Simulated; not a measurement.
All-electron atom: the iridium ion Ir2+ in [Kr] 4d10 4f14 5s2 5p5 5d7 5f1 (not the ground configuration).

Calculated with a radial shooting solver on a logarithmic mesh with Libxc functionals: scalar-relativistic Kohn-Sham, PBEsol, spin-polarised, spherical densities, point nucleus; open shells are filled with parallel spins first (spin-orbit coupling, left out, can overturn this in heavy ions).

Energy parts (Ry):
part                       energy
total                 -35637.9418
kinetic                39628.6159
electron-nucleus      -88301.2693
Hartree                13714.9532
exchange-correlation    -680.2416

Orbitals (lengths in bohr, moments of r in powers of bohr; r(max) is where P^2 peaks):
orbital	occ.	eigenvalue (Ry)	<1/r>	r(max)	<r>	<r^2>
1s up	1	-5596.270	92.22	0.01082	0.01744	0.0004195
1s down	1	-5596.261	92.22	0.01082	0.01744	0.0004195
2s up	1	-980.7449	21.60	0.06230	0.07362	0.006418
2s down	1	-980.7239	21.60	0.06230	0.07362	0.006418
2p up	3	-852.3089	19.36	0.05138	0.06625	0.005365
2p down	3	-852.2882	19.36	0.05138	0.06625	0.005365
3s up	1	-230.9883	8.003	0.1757	0.1905	0.04150
3s down	1	-230.9759	8.003	0.1757	0.1905	0.04149
3p up	3	-193.4419	7.336	0.1745	0.1914	0.04246
3p down	3	-193.4281	7.336	0.1746	0.1913	0.04246
3d up	5	-152.1242	6.917	0.1421	0.1733	0.03517
3d down	5	-152.1060	6.917	0.1421	0.1733	0.03517
4s up	1	-50.92026	3.419	0.3972	0.4234	0.2023
4s down	1	-50.89386	3.419	0.3973	0.4234	0.2023
4p up	3	-38.60649	3.095	0.4175	0.4507	0.2309
4p down	3	-38.58005	3.095	0.4176	0.4506	0.2308
4d up	5	-23.49398	2.766	0.4263	0.4786	0.2649
4d down	5	-23.46238	2.767	0.4263	0.4782	0.2644
4f up	7	-6.69222	2.316	0.3948	0.5349	0.3503
4f down	7	-6.64343	2.324	0.3946	0.5321	0.3458
5s up	1	-9.31905	1.384	0.8897	0.9735	1.063
5s down	1	-9.13342	1.391	0.8864	0.9697	1.055
5p up	3	-6.10639	1.179	0.9998	1.120	1.415
5p down	2	-5.89406	1.185	0.9957	1.117	1.409
5d up	5	-2.44913	0.8522	1.260	1.519	2.664
5d down	2	-2.23338	0.8447	1.260	1.539	2.748
5f up	1	-0.48442	0.2366	4.648	5.071	29.45
6s up	0	-1.97767	0.5380	2.140	2.383	6.358
6s down	0	-1.84173	0.5239	2.170	2.436	6.645
6p up	0	-1.32855	0.4263	2.621	2.982	10.02
6p down	0	-1.22848	0.4144	2.686	3.042	10.37
6d up	0	-0.70397	0.2689	4.263	4.653	24.19

The highest occupied level is 5f up at -6.591 eV. The configuration is held as typed, so some empty levels lie below it. The density falls to 0.001 e/bohr^3 at r = 4.25 bohr. Summed over all electrons, <r^2> = 67.49 bohr^2, which gives a Langevin (diamagnetic) susceptibility term of -53.5 x 10^-6 cm^3/mol.

Time and hardware: the calculation behind this needed 0.48 s (wall time) on one thread of Arm Neoverse N1. The host was shared with other jobs, which can slow a run.
